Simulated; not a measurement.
Hs XIII, configuration [Rn] 5f10. Calculated with a radial shooting solver on a logarithmic mesh with Libxc functionals: scalar-relativistic Kohn-Sham, SCAN, spin-polarised, spherical densities, finite nucleus; open shells are filled with parallel spins first (spin-orbit coupling, left out, can overturn this in heavy ions); meta-GGA in the generalised Kohn-Sham scheme; Fermi nuclear charge, rms radius 5.97 fm (estimated from 0.836 A^(1/3) + 0.57 fm).

Unscreened Slater integrals over Kohn-Sham orbitals (cm^-1). They are taken over the spin-up orbitals.

integral,value
"F0(6p,6p)",173120
"F2(6p,6p)",96257
"F0(6p,5f)",199920
"F2(6p,5f)",84084
"G2(6p,5f)",39067
"G4(6p,5f)",32020
"F0(6p,6s)",185730
"G1(6p,6s)",114150
"F0(5f,5f)",268310
"F2(5f,5f)",138280
"F4(5f,5f)",92834
"F6(5f,5f)",69252
"F0(5f,6s)",225730
"G3(5f,6s)",58171
"F0(6s,6s)",203810

Derived for the open shells (J is the average intra-shell exchange parameter used in DFT+U). 5f: F4/F2 = 0.671, F6/F2 = 0.501, J = (286 F2 + 195 F4 + 250 F6)/6435 = 11650 cm^-1.

Cost: the run behind this took 0.35 s of wall time on one thread (processor not recorded).
